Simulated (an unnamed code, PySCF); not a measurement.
Energy difference R1 → P1 + P2, each structure at its B3LYP-D3(BJ)/def2-SVP stationary point, reached from a drawn start (curvature not checked).
R1, C9H21InN6 (SMILES CN=C[N-]C.CN=C[N-]C.CN=C[N-]C.[In+3]) (charge 0, multiplicity 1):
```json
[
 {"atom": "In", "x (Å)": "0.0002", "y (Å)": "-0.0001", "z (Å)": "0.0002"},
 {"atom": "N", "x (Å)": "2.0082", "y (Å)": "0.3555", "z (Å)": "1.0336"},
 {"atom": "N", "x (Å)": "1.9703", "y (Å)": "-0.5282", "z (Å)": "-1.0328"},
 {"atom": "C", "x (Å)": "2.6761", "y (Å)": "-0.1162", "z (Å)": "0.0005"},
 {"atom": "H", "x (Å)": "3.7835", "y (Å)": "-0.1641", "z (Å)": "0.0008"},
 {"atom": "C", "x (Å)": "2.6349", "y (Å)": "0.8799", "z (Å)": "2.2138"},
 {"atom": "H", "x (Å)": "2.3619", "y (Å)": "1.9383", "z (Å)": "2.3810"},
 {"atom": "H", "x (Å)": "2.3232", "y (Å)": "0.3258", "z (Å)": "3.1187"},
 {"atom": "H", "x (Å)": "3.7390", "y (Å)": "0.8277", "z (Å)": "2.1587"},
 {"atom": "C", "x (Å)": "2.5498", "y (Å)": "-1.1049", "z (Å)": "-2.2127"},
 {"atom": "H", "x (Å)": "3.6545", "y (Å)": "-1.1461", "z (Å)": "-2.1581"},
 {"atom": "H", "x (Å)": "2.1884", "y (Å)": "-2.1367", "z (Å)": "-2.3786"},
 {"atom": "H", "x (Å)": "2.2856", "y (Å)": "-0.5274", "z (Å)": "-3.1180"},
 {"atom": "N", "x (Å)": "-1.3116", "y (Å)": "1.5611", "z (Å)": "1.0335"},
 {"atom": "N", "x (Å)": "-0.5278", "y (Å)": "1.9699", "z (Å)": "-1.0331"},
 {"atom": "C", "x (Å)": "-1.2375", "y (Å)": "2.3752", "z (Å)": "0.0002"},
 {"atom": "H", "x (Å)": "-1.7500", "y (Å)": "3.3580", "z (Å)": "0.0004"},
 {"atom": "C", "x (Å)": "-2.0774", "y (Å)": "1.8424", "z (Å)": "2.2146"},
 {"atom": "H", "x (Å)": "-2.5856", "y (Å)": "2.8240", "z (Å)": "2.1590"},
 {"atom": "H", "x (Å)": "-2.8563", "y (Å)": "1.0761", "z (Å)": "2.3841"},
 {"atom": "H", "x (Å)": "-1.4402", "y (Å)": "1.8515", "z (Å)": "3.1185"},
 {"atom": "C", "x (Å)": "-0.3200", "y (Å)": "2.7589", "z (Å)": "-2.2141"},
 {"atom": "H", "x (Å)": "-0.6902", "y (Å)": "2.2408", "z (Å)": "-3.1183"},
 {"atom": "H", "x (Å)": "-0.8357", "y (Å)": "3.7367", "z (Å)": "-2.1594"},
 {"atom": "H", "x (Å)": "0.7541", "y (Å)": "2.9608", "z (Å)": "-2.3824"},
 {"atom": "N", "x (Å)": "-0.6961", "y (Å)": "-1.9175", "z (Å)": "1.0323"},
 {"atom": "N", "x (Å)": "-1.4425", "y (Å)": "-1.4411", "z (Å)": "-1.0336"},
 {"atom": "C", "x (Å)": "-1.4387", "y (Å)": "-2.2591", "z (Å)": "-0.0009"},
 {"atom": "H", "x (Å)": "-2.0343", "y (Å)": "-3.1940", "z (Å)": "-0.0013"},
 {"atom": "C", "x (Å)": "-0.5552", "y (Å)": "-2.7232", "z (Å)": "2.2120"},
 {"atom": "H", "x (Å)": "-0.8785", "y (Å)": "-2.1766", "z (Å)": "3.1173"},
 {"atom": "H", "x (Å)": "-1.1530", "y (Å)": "-3.6530", "z (Å)": "2.1566"},
 {"atom": "H", "x (Å)": "0.4978", "y (Å)": "-3.0168", "z (Å)": "2.3784"},
 {"atom": "C", "x (Å)": "-2.2321", "y (Å)": "-1.6529", "z (Å)": "-2.2136"},
 {"atom": "H", "x (Å)": "-2.9443", "y (Å)": "-0.8233", "z (Å)": "-2.3786"},
 {"atom": "H", "x (Å)": "-1.5999", "y (Å)": "-1.7125", "z (Å)": "-3.1190"},
 {"atom": "H", "x (Å)": "-2.8208", "y (Å)": "-2.5886", "z (Å)": "-2.1598"}
]
```
P1, C6H15InN4 (SMILES CN=C[N-]C.CN=C[N-]C.[InH+2]) (charge 0, multiplicity 1):
```xyz
26

In     0.02523    -1.31587     0.00857
H      0.05863    -3.03977     0.02044
N      1.44402    -0.04481     1.16099
N      1.92721    -0.37500    -1.01081
C      2.23913     0.19420     0.12898
H      3.12569     0.85138     0.23348
C      1.57154     0.59894     2.43905
H      2.45128     1.26801     2.47548
H      0.67980     1.20907     2.67395
H      1.68125    -0.13649     3.25673
C      2.73253    -0.24189    -2.19352
H      3.58760     0.44541    -2.04451
H      3.14523    -1.21520    -2.51839
H      2.13790     0.14795    -3.03978
N     -1.91222    -0.43597     1.01592
N     -1.44125    -0.11596    -1.16012
C     -2.24523     0.10596    -0.13113
H     -3.15638     0.72708    -0.24431
C     -2.72241    -0.31813     2.19691
H     -2.14479     0.10945     3.03671
H     -3.60554     0.33028     2.03771
H     -3.09392    -1.30265     2.53711
C     -1.59196     0.50695    -2.44591
H     -1.66791    -0.24203    -3.25502
H     -2.49921     1.13757    -2.49248
H     -0.72623     1.15164    -2.68595
```
P2, C3H6N2 (SMILES CN=C=NC) (charge 0, multiplicity 1, Z-matrix in Å and degrees):
```
C
N 1 1.2206
N 1 1.2206 2 172.27
C 3 1.4429 1 130.18 2 -134.60
H 4 1.1023 3 109.68 1 121.57
H 4 1.1023 5 106.91 3 -119.13
H 4 1.1043 5 108.27 6 -116.59
C 2 1.4429 1 130.18 3 -134.60
H 8 1.1023 2 109.68 1 121.57
H 8 1.1023 9 106.91 2 -119.13
H 8 1.1043 9 108.27 10 -116.59
```

P less R. No zero-point or thermal terms; no spin–orbit coupling. One arrangement of each flexible species, with no search for the lowest. No counterpoise correction.

Frozen-core correlation throughout. In cc and def2 sets filled d and f shells under p-block atoms count as core.

Run with the unnamed code with Gaussian orbitals; PySCF for the D3/D4 terms. No computed number here is a measurement. Elements past Kr take the def2 small-core potentials, without spin–orbit coupling.

PBE/def2-TZVPP gives 34.18 kcal/mol for the reaction energy.

Predict the shift from PBE, with its sign, for: PBE-D3(BJ)/def2-TZVPP, r2SCAN/def2-TZVPP, B3LYP/def2-TZVPP, wB97M-V/def2-TZVPP, MP2/def2-TZVPP.

PBE-D3(BJ)/def2-TZVPP 4.08; r2SCAN/def2-TZVPP 4.84; B3LYP/def2-TZVPP -3.36; wB97M-V/def2-TZVPP 8.14; MP2/def2-TZVPP 13.19 kcal/mol. 4 of 5 lie above PBE; the widest gap is to MP2/def2-TZVPP.
